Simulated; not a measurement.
Computed order of ionisation of copernicium. At each step one electron was removed from each of the four highest sub-shells of the ion before, moves of one valence electron (up to charge 6) and the configuration listed by NIST were tried, and the lowest configuration was kept. Level of theory: Dirac Kohn-Sham, relativistic LDA (MacDonald-Vosko exchange, VWN5 correlation), spin-unpolarised, spherical densities, finite nucleus; Fermi nuclear charge, rms radius of each element as measured or else 0.836 A^(1/3) + 0.57 fm (a radial shooting solver on a logarithmic mesh with Libxc functionals). Sub-shells are occupied by j as written (lower j first in brackets).

[
 {"species": "Cn", "lowest configuration found": "[Rn] 5f14 6d10 7s2", "margin to the next tried (eV)": "4.907", "IE (eV)": "12.249"},
 {"species": "Cn+", "lowest configuration found": "[Rn] 5f14 6d(3/2: 4, 5/2: 5) 7s2", "margin to the next tried (eV)": "1.388", "IE (eV)": "23.006"},
 {"species": "Cn2+", "lowest configuration found": "[Rn] 5f14 6d(3/2: 4, 5/2: 4) 7s2", "margin to the next tried (eV)": "0.132", "IE (eV)": "32.710"},
 {"species": "Cn3+", "lowest configuration found": "[Rn] 5f14 6d(3/2: 4, 5/2: 5)", "margin to the next tried (eV)": "0.754", "IE (eV)": "44.224"},
 {"species": "Cn4+", "lowest configuration found": "[Rn] 5f14 6d(3/2: 4, 5/2: 4)", "margin to the next tried (eV)": "2.292", "IE (eV)": "57.254"},
 {"species": "Cn5+", "lowest configuration found": "[Rn] 5f14 6d(3/2: 4, 5/2: 3)", "margin to the next tried (eV)": "3.957", "IE (eV)": "70.940"},
 {"species": "Cn6+", "lowest configuration found": "[Rn] 5f14 6d(3/2: 4, 5/2: 2)", "margin to the next tried (eV)": "4.458", "IE (eV)": "85.212"},
 {"species": "Cn7+", "lowest configuration found": "[Rn] 5f14 6d(3/2: 4, 5/2: 1)", "margin to the next tried (eV)": "4.729", "IE (eV)": "100.01"},
 {"species": "Cn8+", "lowest configuration found": "[Rn] 5f14 6d(3/2: 4, 5/2: 0)", "margin to the next tried (eV)": "5.006", "IE (eV)": "120.58"},
 {"species": "Cn9+", "lowest configuration found": "[Rn] 5f14 6d(3/2: 3, 5/2: 0)", "margin to the next tried (eV)": "48.743", "IE (eV)": "136.90"},
 {"species": "Cn10+", "lowest configuration found": "[Rn] 5f14 6d(3/2: 2, 5/2: 0)", "margin to the next tried (eV)": "49.749", "IE (eV)": "153.63"},
 {"species": "Cn11+", "lowest configuration found": "[Rn] 5f14 6d(3/2: 1, 5/2: 0)", "margin to the next tried (eV)": "50.765", "IE (eV)": "170.75"},
 {"species": "Cn12+", "lowest configuration found": "[Rn] 5f14", "margin to the next tried (eV)": "51.795", "IE (eV)": "241.06"},
 {"species": "Cn13+", "lowest configuration found": "[Hg] 5f14 6p(1/2: 2, 3/2: 3)", "margin to the next tried (eV)": "32.097", "IE (eV)": "261.09"}
]

Spin polarisation and multiplet splitting are left out, so open shells lie too high by an amount that depends on their filling.

Timing: 15 timed runs behind this took 0.27 to 5.6 s of wall time each (median 0.29 s), on one thread (processor not recorded).
